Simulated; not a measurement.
One change: `CB(C)CO` becomes `CSB(C)C`.

PBE0-D4/def2-TZVP geometries, multiplicity 1. Each molecule was computed in one conformer, which needn't be the lowest.

```json
{"property": "HOMO energy (B3LYP/def2-TZVPP) / eV", "`CB(C)CO`": "-7.30"}
{"property": "HOMO energy (ωB97M-V/def2-TZVPP) / eV", "`CB(C)CO`": "-9.95"}
{"property": "size of the dipole moment (B3LYP/def2-TZVPP) / D", "`CB(C)CO`": "1.89"}
{"property": "HOMO–LUMO gap (PBE/def2-TZVPP) / eV", "`CB(C)CO`": "4.50"}
{"property": "size of the dipole moment (ωB97M-V/def2-TZVPP) / D", "`CB(C)CO`": "1.90"}
{"property": "LUMO energy (ωB97M-V/def2-TZVPP) / eV", "`CB(C)CO`": "1.61"}
```

(1) What does the change do to each property? (Estimate.)

## Answers

(1) The program gave:
```
                                          property  `CSB(C)C`  shift
               HOMO energy (B3LYP/def2-TZVPP) / eV      -7.01   0.29
             HOMO energy (ωB97M-V/def2-TZVPP) / eV      -9.41   0.54
  size of the dipole moment (B3LYP/def2-TZVPP) / D       1.44  -0.45
               HOMO–LUMO gap (PBE/def2-TZVPP) / eV       4.95   0.45
size of the dipole moment (ωB97M-V/def2-TZVPP) / D       1.44  -0.46
             LUMO energy (ωB97M-V/def2-TZVPP) / eV       1.80   0.19
```

With PBE0 the HOMO rises by 0.30 eV and the LUMO rises by 0.21 eV, so the gap narrows by about 0.09 eV. PBE moves the HOMO by -0.18 eV and ωB97M-V by 0.54 eV. Dipoles are sizes alone; their direction can turn.

B3LYP here is the variant with VWN-RPA as its local correlation; programs differ in this.

Positive LUMOs are unbound, so they and the gaps depend on the basis.

Wall times of runs on species here (14 atoms): PBE0-D4/def2-TZVPP single point (2 runs), 3.1 to 4.8 s each; B97M-V/def2-TZVPP single point, 6.5 s; wB97M-V/def2-TZVPP single point (2 runs), 8.5 to 20 s each; PBE0-D4/def2-TZVP relaxation (2 runs), 84 s to 1.7 min each; PBE0-D4/def2-TZVP vibrational analysis, 5.2 min. They ran on 4 threads of Arm Neoverse N1 (where recorded). Some hosts were shared, and the program was a development build.
